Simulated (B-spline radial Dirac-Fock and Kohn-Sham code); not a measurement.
## Magnetic form factor of the 6d shell of Md

System: the free mendelevium atom, [Rn] 5f13 6d2 (an excited configuration).

Input of the calculation (task.json; shells as n, l, electrons):

```json
{"items": [{
  "Z": 101,
  "q": 0,
  "cfg": [[1, 0, 2], [2, 0, 2], [2, 1, 6], [3, 0, 2], [3, 1, 6], [3, 2, 10], [4, 0, 2], [4, 1, 6], [4, 2, 10], [4, 3, 14], [5, 0, 2], [5, 1, 6], [5, 2, 10], [5, 3, 13], [6, 0, 2], [6, 1, 6], [6, 2, 2]],
  "A": 258,
  "rrms": 5.8921,
  "do": ["scatter"],
  "s": [0.0, 0.05, 0.1, 0.15, 0.2, 0.25, 0.3, 0.35, 0.4, 0.45, 0.5, 0.6, 0.7, 0.8, 0.9, 1.0, 1.1, 1.2, 1.4, 1.6, 1.8, 2.0, 2.5, 3.0, 3.5, 4.0, 5.0, 6.0],
  "pz": [0, 0.1, 0.14, 0.2, 0.28, 0.4, 0.57, 0.81, 1.1, 1.6, 2.3, 3.3, 4.6, 6.6, 9.3, 13.0, 19.0, 26.0, 38.0, 53.0, 75.0],
  "hv_scatter": [1000, 2000, 5000, 10000, 30000, 50000, 100000, 200000]
}]}
```

Launch: `python xray_run.py task.json out`

The computed values come from a radial finite-basis atomic code: relativistic Hartree-Fock (Dirac-Fock) wave functions, averaged over the configuration. ⟨j_K⟩ is the integral of the 6d radial density with the spherical Bessel function j_K(4πsr), s = sin θ/λ.

```tsv
s (Å⁻¹)	⟨j0⟩	⟨j2⟩	⟨j4⟩
0	1.0000	0.0000	0.0000
0.05	0.6305	0.1283	0.0131
0.1	0.2179	0.1884	0.0646
0.15	0.0553	0.1437	0.0877
0.2	0.0025	0.0938	0.0819
0.25	-0.0119	0.0578	0.0676
0.3	-0.0125	0.0336	0.0532
0.35	-0.0084	0.0179	0.0406
0.4	-0.0036	0.0080	0.0302
0.45	0.0003	0.0023	0.0218
0.5	0.0030	-0.0006	0.0152
0.6	0.0050	-0.0017	0.0062
0.7	0.0041	-0.0004	0.0016
0.8	0.0024	0.0012	-0.0002
0.9	0.0008	0.0022	-0.0005
1	-0.0001	0.0024	-0.0001
1.1	-0.0005	0.0021	0.0005
1.2	-0.0005	0.0016	0.0010
1.4	0.0001	0.0005	0.0014
1.6	0.0006	-0.0001	0.0012
```

Radial moments of the shell: ⟨r²⟩ = 27.26, ⟨r⁴⟩ = 1692, ⟨r⁶⟩ = 186200 in powers of bohr.
